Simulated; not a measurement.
Input (CCSD(T)/aug-cc-pVDZ):

Input:
```yaml
crystal:
  periodic: [false, false, false]
  atoms:
    - {symbol: B, position_ang: [0.77817726, -0.09474492, -0.01515003]}
    - {symbol: N, position_ang: [-0.52344474, 0.06373063, 0.01019074]}
    - {symbol: H, position_ang: [1.93787378, -0.23594071, -0.03772771]}
    - {symbol: H, position_ang: [-0.97808876, 0.97067254, 0.12878220]}
    - {symbol: H, position_ang: [-1.18655813, -0.70712167, -0.08663953]}
basis:
  gaussian:
    orbitals: aug-cc-pVDZ
total_charge: 1
magnetization: {spin_polarized: false}
correlation: {method: ccsd_t, electrons: outside_noble_gas}
output: {forces: true}
```

End of the output:

```
integrals: 0.05 GiB planned
709 factors; integrals over basis functions are off by at most 8.3e-4 eV
mean field: 0.13 GiB planned
mean field evaluation 1: about -2187.3153 eV, gradient 5.8e1 eV
mean field evaluation 2: about -2187.3146 eV, gradient 5.8e1 eV
mean field evaluation 4: about -2193.9420 eV, gradient 2.7e0 eV
mean field evaluation 8: about -2193.9757 eV, gradient 4.7e-4 eV
mean field evaluation 16: about -2193.9761 eV, gradient 1.9e-1 eV
mean field -2193.97566095 eV, -80.6271184099 hartree, gradient 2.7e-6 eV, S^2 0.000000; 0 other end points of the search recorded, 0 dependent functions left out
2 core orbitals not correlated
reference -2193.97566095 eV, -80.6271184099 hartree; 5, 5 occupied and 66, 66 virtual orbitals, 709 factors
densities: 0.24 GiB planned
second order -6.45986230 eV of doubles, -0.00000000 eV of singles
coupled cluster: 0.19 GiB planned
cycle   1  -6.81782786 eV  change   -3.6e-1 eV  update   5.8e-2
cycle   2  -7.00822242 eV  change   -1.9e-1 eV  update   1.9e-2
cycle   3  -7.04996538 eV  change   -4.2e-2 eV  update   9.3e-3
cycle   4  -7.04643070 eV  change    3.5e-3 eV  update   2.8e-3
cycle   5  -7.04692587 eV  change   -5.0e-4 eV  update   9.1e-4
cycle   6  -7.04683773 eV  change    8.8e-5 eV  update   2.4e-4
cycle   7  -7.04679433 eV  change    4.3e-5 eV  update   5.9e-5
cycle   8  -7.04680639 eV  change   -1.2e-5 eV  update   2.1e-5
cycle   9  -7.04680419 eV  change    2.2e-6 eV  update   4.9e-6
perturbative correction -0.20606827 eV, -0.0075728692 hartree
the calculation of the forces begins
Total energy: -2201.22853341 eV, -80.8936565565 hartree
Atom 0 at     0.778177    -0.094745    -0.015150 Å, force     0.833187    -0.101442    -0.016221 eV/Å
Atom 1 at    -0.523445     0.063731     0.010191 Å, force    -1.014284     0.123491     0.019747 eV/Å
Atom 2 at     1.937874    -0.235941    -0.037728 Å, force     0.368532    -0.044870    -0.007175 eV/Å
Atom 3 at    -0.978089     0.970673     0.128782 Å, force    -0.064322     0.247992     0.032201 eV/Å
Atom 4 at    -1.186558    -0.707122    -0.086640 Å, force    -0.123113    -0.225171    -0.028551 eV/Å
Dipole moment:     0.091270    -0.011112    -0.001777 e Å
```
